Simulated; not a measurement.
A set of 12 reactions (ligand exchange), with CCSD(T)/CBS values in kJ/mol:

| reaction | ΔE |
| --- | --- |
| `OB(F)[SiH3]` + HCl → `OB([SiH3])Cl` + H–F | 44.6 |
| `[NH2][Na]` + HI → `[Na][I]` + NH₃ | -253.7 |
| `C#C[SiH2]S[SiH3]` + `BO` → `BO[SiH2]S[SiH3]` + `C#C` | -52.6 |
| `BC([SiH3])[SiH2]F` + `BNC` → `BN(C)[SiH2]F` + `BC[SiH3]` | -31.2 |
| `B[CH](B)[AlH2]` + `N=C(N)F` → `BNC(=N)F` + `B[CH2][AlH2]` | -64.0 |
| `CB[SiH2]C` + `C#CS` → `C#CSB[SiH2]C` + CH₄ | -79.9 |
| `C=C[Si](O)(O)O` + `O[SiH3]` → `C=C[Si](O)(O)O[SiH3]` + H₂O | -21.5 |
| `[OH][AlH][CH]=S` + H₂S → `[OH][AlH][SH]` + `C=S` | -104.6 |
| `[NH2][GeH2][SiH2]O` + HCl → `[NH2][GeH2][SiH2]Cl` + H₂O | -6.1 |
| `[OH][Ti]([F])([F])[SeH]` + H–F → `[F][Ti]([F])([F])[SeH]` + H₂O | -29.9 |
| `[NH2][W](=[O])(=[S])[Cl]` + H–F → `[O]=[W]([F])(=[S])[Cl]` + NH₃ | -22.9 |
| `CS[SiH](F)[SiH3]` + HCl → `F[SiH]([SiH3])Cl` + CH₃SH | -34.4 |

Computed with an electronic-structure code on PBE0-D4/def2-TZVP structures; ΔE is electronic, products minus reactants. CCSD(T)/CBS adds triple-zeta CCSD(T) − MP2 to the extrapolated MP2 energy (def2 sets, frozen cores). This one scheme is used for every species. DFT in def2-TZVPP. B3LYP here is the variant with VWN-RPA as its local correlation; programs differ in this. Elements past krypton have def2 core potentials. For Ge, I, Na, Se, Ti, W outer-core shells are correlated without core-valence functions, which leaves a few kJ/mol of doubt a bond. Scalar relativity is left out up to krypton. One conformer a species, not always the lowest. Close contacts that the SMILES don't draw, and that count in the energies: H···Al 2.01 Å in `B[CH](B)[AlH2]`.

Question: Give the mean, mean absolute and largest difference (level minus CCSD(T)/CBS, kJ/mol) for: PBE-D4, r2SCAN-D4, ωB97X-V, ωB97M-V, r2SCAN, PBE0, B3LYP, HF/def2-TZVPP, SCS-MP2/def2-TZVPP, CCSD/def2-TZVPP, MP2/def2-QZVPP, SCS-MP2/def2-QZVPP, MP2/CBS(def2), CCSD/CBS(def2). (An estimate is asked.)

Answer: Computed: 
| level | mean | mean absolute | largest |
| --- | --- | --- | --- |
| PBE-D4 | 1.4 | 8.8 | -20.7 |
| r2SCAN-D4 | -1.6 | 7.6 | -18.2 |
| ωB97X-V | -0.9 | 5.2 | -14.5 |
| ωB97M-V | -0.4 | 4.4 | -11.9 |
| r2SCAN | -1.5 | 7.9 | -19.4 |
| PBE0 | -0.2 | 6.3 | -10.4 |
| B3LYP | 0.2 | 9.3 | 27.9 |
| HF/def2-TZVPP | -4.3 | 22.0 | 82.6 |
| SCS-MP2/def2-TZVPP | -1.3 | 3.2 | -7.7 |
| CCSD/def2-TZVPP | 0.7 | 4.8 | 18.8 |
| MP2/def2-QZVPP | -2.5 | 4.5 | -28.8 |
| SCS-MP2/def2-QZVPP | -1.8 | 2.3 | -6.0 |
| MP2/CBS(def2) | -2.6 | 5.2 | -28.9 |
| CCSD/CBS(def2) | 0.0 | 3.5 | 18.3 |

The largest T1 diagnostic in the set is 0.023, for `[F][Ti]([F])([F])[SeH]` (customary mark 0.02).

CCSD(T)/CBS is a level of theory with its own doubt, and the functionals carry their triple-zeta basis error, so these figures describe this set and don't rank the functionals.

Wall-clock times of runs on species here (2 to 15 atoms): PBE-D4/def2-TZVPP single point (41 runs), 0.2 to 8.5 s each on 2 to 4 threads, plus one NVIDIA H100 GPU for one of the runs; B97M-V/def2-TZVPP single point (32 runs), 0.45 to 15 s each on 2 to 4 threads; MP2/def2-QZVPP single point (27 runs), 3.7 to 47 s each on 2 to 4 threads, plus one NVIDIA H100 GPU for 2 of the runs; PBE0-D4/def2-TZVP vibrational analysis (32 runs), 0.8 s to 4.9 min each on 2 to 4 threads. They ran on various AMD EPYC, Arm Neoverse and Intel Xeon processors (where recorded). Some hosts and some GPUs were shared with other jobs. The program was a development build.
